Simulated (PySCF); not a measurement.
# A ladder of Hamiltonians for Md⁸³⁺ (mendelevium, charge +83)

Occupied: 1s1/2, 2s1/2, 2p1/2, 2p3/2, 3s1/2, 3p1/2, 3p3/2. Hartree-Fock calculated with PySCF 2.14 in an even-tempered Gaussian basis (19 s from 16 bohr⁻², ratio 2.3; 17 p from 19 bohr⁻², ratio 2.3), Gaussian nucleus throughout. NR is non-relativistic, sf-X2C the spin-free one-electron X2C Hamiltonian, X2C adds the bare one-electron spin-orbit term, X2C-SNSO screens it by Boettger's factors, DC is four-component Dirac-Coulomb, and the Gaunt term is added at first order (total energies over the DC spinors, levels after relaxing the spinors in that mean field). QED terms are absent. Levels marked empty are virtual spinors of this ion; the basis has s and p functions only, so 3d, which can lie below the n = 4 levels, is absent.

| level (eV) | NR | sf-X2C | X2C | X2C-SNSO |
| --- | --- | --- | --- | --- |
| 1s1/2 | -130199.8 | -154343.6 | -154201.2 | -154207.9 |
| 2s1/2 | -29103.1 | -36189.2 | -36146.7 | -36148.6 |
| 2p1/2 | -28513.3 | -30560.6 | -35401.2 | -35264.4 |
| 2p3/2 | -28513.3 | -30560.6 | -28995.7 | -29024.1 |
| 3s1/2 | -12010.3 | -14191.7 | -14179.3 | -14179.9 |
| 3p1/2 | -11752.4 | -12571.0 | -13854.6 | -13819.4 |
| 3p3/2 | -11752.4 | -12571.0 | -12138.7 | -12146.7 |
| 4s1/2 (empty) | -6388.2 | -7272.5 | -7269.3 | -7269.4 |
| 4p1/2 (empty) | -6283.1 | -6654.1 | -7141.8 | -7128.5 |
| 4p3/2 (empty) | -6283.1 | -6654.1 | -6487.7 | -6490.8 |

Question: Where do the four-component calculations put these levels?

Answer: 1s1/2: DC -154491.4, DC+Gaunt -153757.4; 2s1/2: DC -36199.4, DC+Gaunt -36105.7; 2p1/2: DC -35314.9, DC+Gaunt -35164.6; 2p3/2: DC -29055.4, DC+Gaunt -28969.1; 3s1/2: DC -14192.6, DC+Gaunt -14168.9; 3p1/2: DC -13833.0, DC+Gaunt -13795.5; 3p3/2: DC -12154.2, DC+Gaunt -12131.7; 4s1/2 (empty): DC -7274.0, DC+Gaunt -7264.7; 4p1/2 (empty): DC -7133.8, DC+Gaunt -7119.5; 4p3/2 (empty): DC -6493.4, DC+Gaunt -6484.7 (eV).

| Hamiltonian | E (hartree) | E − E(DC) (hartree) | CPU seconds |
| --- | --- | --- | --- |
| NR | -23173.3663 | 3572.3919 | 0.67 |
| sf-X2C | -26564.8275 | 180.9307 | 0.49 |
| X2C | -26730.4087 | 15.3495 | 0.5 |
| X2C-SNSO | -26722.7018 | 23.0564 | 0.5 |
| DC | -26745.7582 | 0.0000 | 36 |
| DC+Gaunt | -26696.7681 | 48.9901 | 65 |

Weight of the small component: 1s1/2 0.159, 2s1/2 0.0387, 2p1/2 0.0388, 2p3/2 0.0317, 3s1/2 0.0149, 3p1/2 0.0148, 3p3/2 0.0128, 4s1/2 0.00743, 4p1/2 0.00738, 4p3/2 0.00660.

Koopmans' value for the highest occupied level at DC+Gaunt: 12131.7 eV, against an ionisation energy of 12130 ± 190 eV (theoretical estimate listed by NIST; NIST Atomic Spectra Database, ionization energies); the former lacks relaxation, correlation, QED and recoil.

The whole ladder took 110 s of wall time on 1 thread of Intel(R) Xeon(R) Platinum 8259CL CPU @ 2.50GHz (shared host), launched as `OMP_NUM_THREADS=1 python relrun2.py TASK.json OUT` (a driver that calls PySCF for each Hamiltonian).
